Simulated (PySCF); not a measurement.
Cartesian coordinates in Å; atom numbers follow the order of the lines, from 1:
```xyz
7

As    0.4338   -1.5875    1.0298
Se    0.5498    0.5671    2.0163
P    -0.0459    1.8535    0.2871
P    -1.4819    0.6500   -0.9572
Se   -1.7175   -1.3289    0.0558
P     0.6744    0.8168   -1.5759
Se    1.6792   -1.0730   -0.9245
```

Geometry: PBE0-D3(BJ)/def2-SVP; GIAO shifts from PySCF 2.14, gas phase, non-relativistic, averaged over equivalent atoms.

At PBE0/pcSseg-1 (236 basis functions, 85 s wall time on 1 thread of an Intel Xeon Platinum 8488C, shared host):
```
      atoms  δ (ppm)
        As1   1006.4
Se2/Se5/Se7    681.0
   P3/P4/P6    -69.4
```

Referencing at the same level of theory: AsH3 for 75As (σref 1910.42); Me2Se for 77Se (σref 1769.71); H3PO4 for 31P (σref 310.13).

Estimate the result of repeating the calculation with wB97X-D/pcSseg-1.

## Answers


```tsv
atoms	δ at wB97X-D/pcSseg-1	change
As1	998.4	-8.0
Se2/Se5/Se7	627.5	-53.5
P3/P4/P6	-78.1	-8.7
```

δ = σ(ref) − σ, references computed at the same level: 75As (1895.54 ppm) vs AsH3; Me2Se for 77Se (1763.06 ppm); 31P (307.18 ppm) against H3PO4.

The largest change is at Se2/Se5/Se7 (selenium bonded to As, P). Cost: 236 basis functions, 110 s wall time on 1 thread of an Intel Xeon Platinum 8488C, shared host.

Relativistic effects, spin–orbit coupling among them, are left out; they matter for As, Se and for the light atoms bonded to it. Experimental scales use liquid or dissolved standards, which lie at an offset from isolated H3PO4.
